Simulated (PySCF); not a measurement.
## Electron correlation in Si⁻ (silicon, charge -1)

[Ne] 3s2 3p3, high-spin 4S determinant. Calculation: PySCF 2.14, in aug-cc-pCVTZ-DK with one added diffuse shell each of s, p, d, f type (9s8p6d4f, 91 functions); the spin-free X2C one-electron Hamiltonian (Gaussian nucleus). Frozen: 1s2; 13 electrons correlated.

| level | correlation energy (mhartree) |
| --- | --- |
| CCSD | -378.99 |
| (T) | -7.48 |
| CCSD(T) | -386.47 |

Diagnostics: T1 = 0.0062, D1 = 0.0207, largest double amplitude 0.043.

Cost of the coupled-cluster step: roughly 80 core-seconds, for 13 correlated electrons.
